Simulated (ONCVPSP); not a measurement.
## Scattering properties, ONCV potential for Ir (Z = 77)

- Element: iridium
- Generator: ONCVPSP 4.0.1
- Type: optimised norm-conserving Vanderbilt (ONCV)
- Functional: LDA (Perdew-Wang 92)
- Relativity: scalar-relativistic
- Frozen core: [Kr] 4d10 4f14
- Valence charge: 17
- Reference configuration: 5s2 5p6 5d8 6s1
- Partial waves: 5s+6s: rc 1.80 bohr, ncon 4, nbas 7, qcut 5.4 1/bohr, 2 projectors; 5p: rc 1.15 bohr, ncon 3, nbas 7, qcut 7.1 1/bohr, 2 projectors, debl 3.3 Ha; 5d: rc 1.45 bohr, ncon 4, nbas 9, qcut 5.8 1/bohr, 3 projectors, debl 1.6 Ha
- Local potential: polynomial inside 1.00 bohr (lpopt 5, dvloc0 -1 Ha)
- Core correction: Teter function, fcfact 4.25, rcfact 1.8

The phase is arctan(r·R′/R) of the radial function R(r), unwrapped; energies in Ha, scanned from -5 to 5 Ha. A pole is an energy at which the radial function vanishes at the test radius. The pseudo phase is shifted by a multiple of π to meet the all-electron one at the reference energy, and phase errors are pseudo minus all-electron; the curves can meet again beyond the range given. Levels narrower than the energy grid can be missing from the lists of poles.

| channel | radius (bohr) | reference energy (Ha) | poles, all-electron | poles, pseudo | unbroken range about the reference energy with phases within 0.05 rad | phase error 1 Ha above the reference energy (rad) |
| --- | --- | --- | --- | --- | --- | --- |
| s | 1.83 | -0.21 | -3.36, 4.41 | -3.36, 4.50 | the whole range | +0.009 |
| p | 1.17 | -1.93 | 2.83 | 2.83 | the whole range | +0.000 |
| d | 1.47 | -0.21 | 2.61 | 2.61 | the whole range | +0.000 |

Note: ghosts flagged at negative energy: s at -3.6 eV; no localised positive-energy state flagged. A true bound ghost makes a file unfit for plane-wave use.

Phases in the p channel:

```tsv
E (Ha)	all-electron	pseudo
-4.96	0.671	0.670
-4.72	0.572	0.570
-4.48	0.452	0.451
-4.24	0.311	0.309
-4.00	0.147	0.146
-3.76	-0.033	-0.034
-3.52	-0.221	-0.221
-3.28	-0.403	-0.403
-3.04	-0.570	-0.570
-2.80	-0.715	-0.715
-2.56	-0.838	-0.838
-2.32	-0.941	-0.941
-2.08	-1.026	-1.026
-1.84	-1.098	-1.098
-1.60	-1.158	-1.158
-1.36	-1.209	-1.209
-1.12	-1.253	-1.253
-0.88	-1.291	-1.291
-0.64	-1.325	-1.325
-0.40	-1.354	-1.354
-0.16	-1.380	-1.380
0.08	-1.403	-1.403
0.32	-1.424	-1.424
0.56	-1.444	-1.444
0.80	-1.461	-1.461
1.04	-1.477	-1.477
1.28	-1.492	-1.492
1.52	-1.506	-1.506
1.76	-1.520	-1.520
2.00	-1.532	-1.532
2.24	-1.544	-1.544
2.48	-1.555	-1.555
2.72	-1.566	-1.566
2.96	-1.576	-1.577
3.20	-1.587	-1.587
3.44	-1.596	-1.597
3.68	-1.606	-1.606
3.92	-1.616	-1.616
4.16	-1.625	-1.626
4.40	-1.634	-1.635
4.64	-1.644	-1.645
4.88	-1.653	-1.655
```

Run time: the ONCVPSP run behind this took 4.4 s on one thread (processor not recorded). Launch command: `oncvpsp.x < Ir.dat > Ir.out`.
